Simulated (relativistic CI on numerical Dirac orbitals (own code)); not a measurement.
# What each ingredient does to the levels of Th53+

Base calculation: Dirac-Coulomb-Breit CI, separate exchange-only KLI orbitals for each configuration, QED by a radiative potential, unscaled Slater integrals.

Configurations in the expansion (outside the closed core [Ar] 3d10): 4s2 4p6 4d, 4s2 4p6 4f, 4s2 4p5 4d2, 4s2 4p5 4d 4f, 4s 4p6 4d2, 4s 4p6 4d 4f, 4s2 4p6 5s, 4s2 4p6 5p, 4p6 4d3, 4p5 4d4, 4p5 4d3 4f, 4s 4p6 4f2, 4s 4p5 4f3, 4p6 4f3. Double excitations out of closed p, d and f shells are left out; levels of such configurations are missing from the list, as are those of other unlisted configurations, and high levels can miss mixing partners.

The lowest level and the first level of each name with at least 55 % of one term (blank where a level has no safe partner in the second run):

```tsv
Level	Base (eV)	Shift (eV)
4s2 4p6 4d 2D_3/2	0.000	0.000
4s2 4p6 4d 2D_5/2	54.224	-0.122
4s2 4p5 4d2 4D°_1/2	214.104	+0.612
4s2 4p5 4d2 4G°_9/2	266.406	+0.497
4s2 4p5 4d2 2H°_11/2	272.473	+0.496
4s2 4p5 4d2 2G°_9/2	283.338	+0.495
4s2 4p5 4d2 2P°_1/2	308.209	+0.501
4s2 4p5 4d2 4G°_11/2	320.383	+0.377
4s2 4p6 4f 2F°_5/2	333.320	+0.188
4s2 4p5 4d 4f 4G_5/2	513.453	+0.618
4s2 4p5 4d 4f 4D_1/2	526.904	+0.622
4s2 4p5 4d 4f 4I_13/2	546.252	+0.556
```

At this charge energies of transitions that change n are usually good to better than 1 %, and those within a shell (Δn = 0) to a few per cent.

One thing was changed in a second run, which moved the levels as shown. Which?
A. QED terms removed
B. Breit term removed
C. valence Slater integrals scaled by 0.9
D. configuration mixing switched off

A. QED terms removed. QED shifts follow the density of s (and p1/2) electrons at the nucleus, so configurations move by their count of such electrons; where none moves, the smaller shifts of p3/2 electrons and of j = l + 1/2 against j = l − 1/2 set the pattern.

LS names give the leading component of a level, which can be under half, so a name can repeat, a term be missing and a line seem to break the LS rules.

Timing: of two timed runs behind this, the shorter took 1.4 s of wall time and the longer 1.7 s, on one thread of Arm Neoverse V1. The hosts were shared with other jobs.
